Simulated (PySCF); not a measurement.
Unknown compound

The spectra below were simulated for a compound C7H9Cl.

1H NMR (500 MHz, computed): δ 6.43 (m, 1H), 6.31 (m, 1H), 2.69 (m, 1H), 2.02 (m, 1H), 2.02 (m, 1H), 1.76 (m, 1H), 1.58 (m, 1H), 1.47 (m, 1H), 1.26 (m, 1H).

13C{1H} NMR (computed): δ 148.8 (CH), 144.2 (CH), 77.2 (C), 61.9 (CH2), 43.7 (CH), 37.7 (CH2), 30.6 (CH2).

[PySCF 2.14.0 with density-fitted response routines: PBE0/pcSseg-1 with gauge-including orbitals; GFN2-xTB geometry; no relativistic terms; a single conformation; in vacuum]

δ = σ(ref) − σ, references computed at the same level: TMS for 1H (σ = 31.72 ppm) and 13C (σ = 186.93 ppm).

Q: Choose the structure that fits.
A. Cl[C@@]12C=C[C@@H](CC1)C2
B. CCC1=CC(Cl)=CC1
C. CC1=CC(Cl)=CCC1

A: A. 

- Rings plus π bonds: 3 (2 rings in the answer).
- 7 carbon signals for 7 carbons: no two carbons are equivalent.
- Carbon types of the structure: 1 × C, 3 × CH, 3 × CH2, which accounts for all hydrogens.
- δC 148.8, 144.2: alkene CH; the olefinic region.
- δC 77.2: allylic fully substituted sp3 carbon bonded to Cl; pulled downfield by the heteroatom.
- δC 61.9, 37.7, 30.6: sp3 CH2 in a ring.
- δH 6.43, 6.31: hydrogen on an alkene CH; attached to an sp2 carbon and in the plane of the double bond.
- δH 2.69: hydrogen on an allylic sp3 CH; allylic position.

The others: CCC1=CC(Cl)=CC1 would give 5 signals for carbon-bound and other non-exchanging H, not 9; CC1=CC(Cl)=CCC1 would give 5 signals for carbon-bound and other non-exchanging H, not 9.

Carbons that carry Cl, above all several Cl atoms, come out too deshielded, partly because spin–orbit coupling is missing. Shifts are as computed. Against solution values, carbons near 30 ppm lie about +3 ppm off and those near 130 ppm about +5 ppm; carbons on Cl a further +6 ppm. Of 1211 compounds with measured shifts, 218 miss one by over three times the rms of a fit or turn the order of signals round; such compounds aren't used in these exercises. No couplings were computed; multiplicities are counted from neighbouring protons, with m where these are inequivalent, close in shift, in a saturated or five-membered ring or joined by F or P, and br s for small geminal =CH2 splittings.

Run times: 3 timed runs behind this (PBE0/pcSseg-1 NMR shielding; inputs of 17 atoms) took 26 s to 2.8 min of wall time each, on one thread of Intel Xeon at 2.5 GHz (where recorded). Some hosts were shared, so the times are rough.
